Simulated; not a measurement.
Q: All-electron atom: neutral moscovium in [Rn] 5f14 6d10 7s2 7p3 (a chosen configuration; the ground configuration is not known). Method: Dirac Kohn-Sham, PBE, spin-unpolarised, spherical densities, finite nucleus; open shells fill j = l - 1/2 first; Fermi nuclear charge, rms radius 6.1 fm (estimated from 0.836 A^(1/3) + 0.57 fm); computed with a radial shooting solver on a logarithmic mesh with Libxc functionals. Some entries of the table are withheld. Estimate them.

| orbital | occ. | eigenvalue (hartree) | <r^2> (bohr^2) |
|---|---|---|---|
| 1s1/2 | 2 | -7566.349 | (1) |
| 2s1/2 | 2 | -1558.068 | 0.001805 |
| 2p1/2 | 2 | -1523.446 | 0.001141 |
| 2p3/2 | 4 | -1058.626 | 0.002288 |
| 3s1/2 | 2 | -420.1740 | 0.01203 |
| 3p1/2 | 2 | -402.1257 | (2) |
| 3p3/2 | 4 | -289.2159 | (3) |
| 3d3/2 | 4 | -259.8921 | 0.01195 |
| 3d5/2 | 6 | -241.3028 | 0.01344 |
| 4s1/2 | 2 | (4) | 0.05408 |
| 4p1/2 | 2 | (5) | 0.05209 |
| 4p3/2 | 4 | (6) | 0.07592 |
| 4d3/2 | 4 | (7) | 0.07169 |
| 4d5/2 | 6 | (8) | 0.07834 |
| 4f5/2 | 6 | -41.93362 | 0.06643 |
| 4f7/2 | 8 | -40.42664 | 0.06932 |
| 5s1/2 | 2 | -32.47586 | 0.2072 |
| 5p1/2 | 2 | -28.31265 | 0.2133 |
| 5p3/2 | 4 | -18.84418 | 0.3062 |
| 5d3/2 | 4 | -12.72809 | 0.3412 |
| 5d5/2 | 6 | -11.41433 | 0.3729 |
| 6s1/2 | 2 | -6.33317 | 0.8333 |
| 6p1/2 | 2 | -4.76597 | 0.9353 |
| 5f5/2 | 6 | -4.13611 | 0.4892 |
| 5f7/2 | 8 | -3.84451 | 0.5124 |
| 6p3/2 | 4 | -2.65655 | 1.447 |
| 6d3/2 | 4 | -0.82739 | 2.323 |
| 6d5/2 | 6 | -0.64796 | 2.691 |
| 7s1/2 | 2 | -0.61358 | 4.909 |
| 7p1/2 | 2 | -0.27046 | 7.531 |
| 7p3/2 | 1 | -0.09420 | 17.39 |

A: 
(1) 1s1/2 <r^2> (bohr^2): 0.0001280
(2) 3p1/2 <r^2> (bohr^2): 0.01041
(3) 3p3/2 <r^2> (bohr^2): 0.01638
(4) 4s1/2 eigenvalue (hartree): -121.7090
(5) 4p1/2 eigenvalue (hartree): -112.6119
(6) 4p3/2 eigenvalue (hartree): -80.15779
(7) 4d3/2 eigenvalue (hartree): -65.80519
(8) 4d5/2 eigenvalue (hartree): -60.72788

Timing: the calculation behind this took 0.27 s of wall time on one thread (processor not recorded).
